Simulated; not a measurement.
**Pulling the pair apart**

The pair of Li⁺ (SMILES [Li+], atom 1) and OCS (SMILES O=C=S, atoms 2–4), both closed shells, in one local arrangement (a lower one may exist), relaxed at PBE0-D4/def2-TZVP:

```xyz
4
angstrom
Li 0.4904 -0.2723 -2.2604
O 0.1111 -0.0614 -0.5014
C -0.1390 0.0772 0.6416
S -0.4625 0.2565 2.1202
```

OCS is shifted rigidly along the line between the mean atom positions of the two fragments (negative: closer). Counterpoise interaction energies in kcal/mol. Program: an electronic-structure code. Basis: def2-TZVPPD. Cores are frozen in the correlated methods. The outer core shell of Li, Na, Mg and K is correlated.

| shift (Å) | wB97M-V | r2SCAN-D4 | MP2 |
| --- | --- | --- | --- |
| -0.18 | -23.39 | -21.18 | -20.45 |
| -0.09 | -25.80 | -23.76 | -23.18 |
| 0.00 | -26.51 | -24.62 | -24.15 |
| 0.09 | -26.15 | -24.42 | -24.03 |
| 0.22 | -24.65 | -23.13 | -22.83 |
| 0.45 | -20.77 | -19.64 | -19.36 |
| 0.91 | -14.03 | -13.54 | -13.11 |
| 1.81 | -7.01 | -6.86 | -6.47 |

(1) What does CCSD(T) give at these shifts? (An estimate is asked for; the value comes from the calculation.)

T1 diagnostic: at most 0.019.

## Answers

(1) The calculation gives: -21.43, -24.06, -24.94, -24.74, -23.44, -19.86, -13.47, -6.71 kcal/mol. For zero shift, CCSD(T) at an estimated basis limit (MP2 extrapolated from triple and quadruple zeta, plus CCSD(T) − MP2 in triple zeta) gives -25.74 kcal/mol. These are counterpoise interaction energies, counted from the two frozen fragments.

For scale, one of the runs: CCSD(T)/def2-TZVPPD, 150 basis functions, launched by `dft run in.yaml --threads 2 --pin off --events-out ev --progress --plain --max-ram 5222MiB`. The run took 5.5 s on 2 CPU threads of an Arm Neoverse V2 (shared host), with 0.73 GiB of host memory at its peak.
